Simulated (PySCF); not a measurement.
A side-by-side comparison of computed properties.

First species: C₆H₁₄NOP.
Geometry (GFN2-xTB, Å), atoms numbered from 1 in this order:
```xyz
23
C6H14NOP angstrom
C     -2.4015   -0.8991    1.0145
C     -1.2193    0.0349    0.8366
C     -1.5470    1.3290    0.0538
C     -0.8020    1.0376   -1.2663
P     -0.0813   -0.5217   -0.5531
O     -0.3389   -1.7952   -1.2226
N      1.5356   -0.2872   -0.2109
C      2.0090    0.8606    0.5214
C      2.4759   -1.3745   -0.3424
H     -2.8389   -1.1314    0.0456
H     -2.0784   -1.8340    1.4678
H     -3.1619   -0.4449    1.6492
H     -0.7473    0.2275    1.8020
H     -1.1583    2.2171    0.5528
H     -2.6185    1.4642   -0.0871
H     -0.1170    1.8178   -1.5898
H     -1.4724    0.8038   -2.0921
H      1.2208    1.6065    0.5824
H      2.3174    0.5881    1.5371
H      2.8708    1.3000    0.0097
H      2.8307   -1.7208    0.6343
H      3.3397   -1.0558   -0.9330
H      1.9780   -2.1955   -0.8542
```

Second species: C6H9OPS2.
Atom-mapped SMILES: `[CH3:1][O:2][CH2:3][P@@H:4](=[S:5])[c:6]1[cH:7][cH:8][s:9][cH:10]1` (hydrogens: H11, H12, H13 on C1; H14, H15 on C3; H16 on P4; H17 on C7; H18 on C8; H19 on C10)

Geometry (GFN2-xTB, Å), atoms numbered from 1 in this order:
```
atom  x, y, z in Å
C1     2.6135    0.8515   -0.9026
O2     1.4516    0.0742   -0.7354
C3     1.4676   -0.6931    0.4350
P4    -0.1275   -1.6246    0.5016
S5    -0.1843   -2.9888    1.8637
C6    -1.4013   -0.3540    0.5734
C7    -1.6002    0.6717   -0.3893
C8    -2.6237    1.4899   -0.0513
S9    -3.3685    1.0280    1.4336
C10   -2.2862   -0.2828    1.6107
H11    2.7406    1.5540   -0.0707
H12    3.5051    0.2175   -0.9714
H13    2.4859    1.4035   -1.8316
H14    2.3006   -1.4171    0.4468
H15    1.5546   -0.0690    1.3421
H16   -0.2007   -2.0276   -0.8370
H17   -0.9912    0.7738   -1.2687
H18   -2.9971    2.3430   -0.5826
H19   -2.3484   -0.9407    2.4564
```

Levels: PBE0/pcSseg-1 for dipole moment, HOMO energy, LUMO energy and HOMO–LUMO gap; GFN2-xTB for rotational constant A and rotational constant C. Geometries: GFN2-xTB. All species are isolated and taken at one optimised geometry, non-relativistic unless stated. Electronic properties by PySCF.

Dipoles, sizes and rotational constants follow the conformer. The torsions of the flexible species, by atom-mapped SMILES:
- `[CH3:1][C@@H:2]1[CH2:3][CH2:4][P@@:5]1(=[O:6])[N:7]([CH3:8])[CH3:9]`: C4–P5–N7–C8 49°
- `[CH3:1][O:2][CH2:3][P@@H:4](=[S:5])[c:6]1[cH:7][cH:8][s:9][cH:10]1`: C1–O2–C3–P4 179°, O2–C3–P4–S5 169°, C3–P4–C6–C7 58°

Values for the first species:

| Property | Result |
| --- | --- |
| Dipole moment | 3.95 D |
| HOMO energy | -6.60 eV |
| LUMO energy | 0.89 eV |
| HOMO–LUMO gap | 7.49 eV |
| Rotational constant A | 2.083 GHz |
| Rotational constant C | 0.975 GHz |

Question: Estimate the same properties for the second species, and the change in each.

Answer: 
```csv
property,first,second,second less first
dipole moment,3.95 D,4.84 D,+0.89 D
HOMO energy,-6.60 eV,-6.63 eV,-0.03 eV
LUMO energy,0.89 eV,-0.91 eV,-1.80 eV
HOMO–LUMO gap,7.49 eV,5.72 eV,-1.77 eV
rotational constant A,2.083 GHz,1.027 GHz,-1.056 GHz
rotational constant C,0.975 GHz,0.411 GHz,-0.564 GHz
```

On the first: A dipole of 3.95 D is allowed in C1, and pure rotational transitions are dipole-allowed. The dipole matches unit charges of opposite sign 0.82 Å apart (1 e·Å = 4.8032 D).

On the second: The dipole matches unit charges of opposite sign 1.01 Å apart (1 e·Å = 4.8032 D).

Of two timed runs behind this (PBE0/pcSseg-1 NMR shielding; inputs of 19 to 23 atoms), the shorter needed 2.3 min of wall time and the longer 2.4 min, on one thread (processor not recorded).
